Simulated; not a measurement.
Reaction: SiNH5 (SMILES N[SiH3]) → SiNH4 (SMILES [NH][SiH3], doublet) + H (doublet) (the H-N bond breaks)
Each species at its own B3LYP-D3(BJ)/def2-TZVP minimum.

Wanted: bond dissociation energy (electronic), in kcal/mol. Radicals and triplets start from unrestricted determinants; spin-orbit coupling is neglected. CBS(X,Y): correlation extrapolated as X^-3, Hartree-Fock from the larger set. A bracket is a step between two methods taken in the basis named. The functionals are non-relativistic, so their misses hold any scalar relativity. Double hybrids freeze cores in their MP2 part. '+ core + X2C': CCSD(T) terms for core correlation (cc-pwCVTZ, 1s frozen past Ne) and scalar relativity (cc-pVTZ-DK). Where a partner has so few electrons that a lower coupled-cluster level is exact, that level stands in.

CCSD(T)/CBS(cc-pV(T+d)Z,cc-pV(Q+d)Z) + [CCSDT(Q) - CCSD(T)]/cc-pV(T+d)Z + core + X2C gives 118.2 kcal/mol.

Question: What does PBE/def2-TZVPD give here, and how do the other levels compare?

Answer: PBE gives 112.9 kcal/mol, 5.3 kcal/mol below it. Differences of the others: r2SCAN/def2-TZVPD -6.4; B3LYP/def2-TZVPD -4.3; PBE0/def2-TZVPD -5.0; B2PLYP/def2-TZVPD -3.4; CCSD(T)/CBS(cc-pV(T+d)Z,cc-pV(Q+d)Z) + core + X2C 0.2 kcal/mol. Nearer than PBE: B3LYP/def2-TZVPD, PBE0/def2-TZVPD, B2PLYP/def2-TZVPD, CCSD(T)/CBS(cc-pV(T+d)Z,cc-pV(Q+d)Z) + core + X2C.
